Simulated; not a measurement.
Spin states of ZrO, started linear. Each multiplicity (1, 3) was relaxed separately, from its own PBE0/def2-TZVP with def2 ECPs geometry; that of the singlet:

```xyz
2

Zr    -0.0010     0.0126    -0.8563
O      0.0010    -0.0126     0.8563
```

Charge 0. Energies are electronic, without zero-point terms. Runs at multiplicity 5 are not shown (unconverged, doubtful or too high), so this orders the listed states alone. The multiplicity alone is fixed; the spatial state is the one that the search reached.

Results with frozen-core CCSD(T)/def2-TZVP with def2 ECPs (unrestricted):

```tsv
state	ΔE (kcal/mol)	<S²> of the reference	point group	bonding	Hessian
broken-symmetry M_S = 0 state	5.1	1.01	C∞v	same bonds	minimum
triplet	0.0	2.03	C∞v	same bonds	minimum
```

- broken-symmetry M_S = 0 state: Distances (Å): Zr1–O2 1.747.
- triplet: Bond lengths (Å): Zr1–O2 1.747.

Frozen orbitals beyond the core potentials: 1. Spin–orbit coupling is left out, which matters for heavy atoms.
broken-symmetry M_S = 0 state: With <S²> = 1.01 for the reference, this M_S = 0 solution mixes singlet and triplet and is not a pure singlet. It is an open-shell solution. The closed-shell ¹Σ⁺ singlet, which experiment finds to be the ground state of ZrO, is not listed, so the triplet is only the lower of the two states listed. The multiplicity-1 relaxation first settled on another solution, presumably that closed-shell one, at −121.94854 Eh, below the triplet (−121.93397 Eh); it then jumped to the broken-symmetry solution and ended at −121.92586 Eh.
